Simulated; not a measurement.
Input (B3LYP-D3(BJ)/def2-TZVP):

Input:
```yaml
crystal:
  periodic: [false, false, false]
  atoms:
    - {symbol: Si, position_ang: [0.17380872, -0.02443311, 0.62247452]}
    - {symbol: H, position_ang: [1.38505849, -0.38833152, -0.08485722]}
    - {symbol: Cl, position_ang: [-1.49569184, 0.39949674, -0.47990788]}
basis:
  gaussian:
    orbitals: def2-TZVP
hamiltonian:
  xc: b3lyp
  dispersion: d3bj
magnetization: {spin_polarized: true, initial_magnetization: 2}
relax: {f_tol: 0.002, max_steps: 150}
```

Output:

```
Functional definition: B3LYP
integrals: 0.02 GiB planned
568 factors; their error is unknown
mean field: 0.25 GiB planned
mean field evaluation 1: about -20415.7778 eV, gradient 8.2e0 eV
mean field evaluation 2: about -20416.0830 eV, gradient 6.0e0 eV
mean field evaluation 4: about -20416.2692 eV, gradient 4.9e-1 eV
mean field evaluation 8: about -20416.3261 eV, gradient 1.5e-2 eV
mean field evaluation 16: about -20416.3261 eV, gradient 4.2e-5 eV
mean field -20416.32611765 eV, -750.2861461408 hartree, gradient 4.2e-5 eV, S^2 2.002711; 0 other end points of the search recorded, 0 dependent functions left out
the calculation of the forces begins
reference -20416.32631591 eV, -750.2861534267 hartree; 17, 15 occupied and 63, 65 virtual orbitals, 568 factors
relax step   1: F+E_penalty+E_count = -20416.42762867 eV  Δ(F+E_penalty+E_count) = +0.000e0 eV  max|allowed force component| = 6.790e-1 eV/Å  Δτ_max = 0.0000 Å  (28 SCF iters, accepted)
these checks for a lower state are left out or cut short: starts, cluster_reference, orbital_swaps, neighbouring_geometries, increment
integrals: 0.02 GiB planned
568 factors; their error is unknown
mean field: 0.25 GiB planned
mean field -20416.34608509 eV, -750.2868799307 hartree, gradient 5.4e-5 eV, S^2 2.002865; 0 other end points of the search recorded, 0 dependent functions left out
the calculation of the forces begins
reference -20416.34628436 eV, -750.2868872538 hartree; 17, 15 occupied and 63, 65 virtual orbitals, 568 factors
relax step   2: F+E_penalty+E_count = -20416.44769067 eV  Δ(F+E_penalty+E_count) = -2.006e-2 eV  max|allowed force component| = 2.140e-1 eV/Å  Δτ_max = 0.0356 Å  (28 SCF iters, accepted)
these checks for a lower state are left out or cut short: starts, cluster_reference, orbital_swaps, neighbouring_geometries, increment
integrals: 0.02 GiB planned
568 factors; their error is unknown
mean field: 0.25 GiB planned
mean field -20416.34819960 eV, -750.2869576375 hartree, gradient 4.9e-5 eV, S^2 2.002914; 0 other end points of the search recorded, 0 dependent functions left out
the calculation of the forces begins
reference -20416.34839861 eV, -750.2869649511 hartree; 17, 15 occupied and 63, 65 virtual orbitals, 568 factors
relax step   3: F+E_penalty+E_count = -20416.44966308 eV  Δ(F+E_penalty+E_count) = -1.972e-3 eV  max|allowed force component| = 1.171e-2 eV/Å  Δτ_max = 0.0125 Å  (28 SCF iters, accepted)
these checks for a lower state are left out or cut short: starts, cluster_reference, orbital_swaps, neighbouring_geometries, increment
integrals: 0.02 GiB planned
568 factors; their error is unknown
mean field: 0.25 GiB planned
mean field evaluation 32: about -20416.3482 eV, gradient 3.6e-5 eV
mean field -20416.34819443 eV, -750.2869574476 hartree, gradient 3.6e-5 eV, S^2 2.002919; 0 other end points of the search recorded, 0 dependent functions left out
the calculation of the forces begins
reference -20416.34839348 eV, -750.2869647623 hartree; 17, 15 occupied and 63, 65 virtual orbitals, 568 factors
relax step   4: F+E_penalty+E_count = -20416.44967140 eV  Δ(F+E_penalty+E_count) = -8.320e-6 eV  max|allowed force component| = 8.156e-4 eV/Å  Δτ_max = 0.0011 Å  (23 SCF iters, accepted)
integrals: 0.02 GiB planned
568 factors; their error is unknown
mean field: 0.25 GiB planned
mean field -20416.34819443 eV, -750.2869574476 hartree, gradient 3.6e-5 eV, S^2 2.002919; 1 other end points of the search recorded, 0 dependent functions left out
the calculation of the forces begins
reference -20416.34839348 eV, -750.2869647623 hartree; 17, 15 occupied and 63, 65 virtual orbitals, 568 factors
Total energy: -20416.44987045 eV, -750.2906939722 hartree
Atom 0 at     0.166244    -0.020984     0.658380 Å, force     0.000698    -0.000225    -0.000816 eV/Å
Atom 1 at     1.391363    -0.390954    -0.108030 Å, force    -0.000035     0.000037     0.000741 eV/Å
Atom 2 at    -1.494432     0.398670    -0.492640 Å, force    -0.000664     0.000188     0.000075 eV/Å
Dipole moment:     0.170102    -0.043232     0.111278 e Å
```

This is an excited triplet: at this geometry the singlet lies 1.19 eV lower at CCSD(T)/CBS(aug-cc-pV(T+d)Z,aug-cc-pV(Q+d)Z).
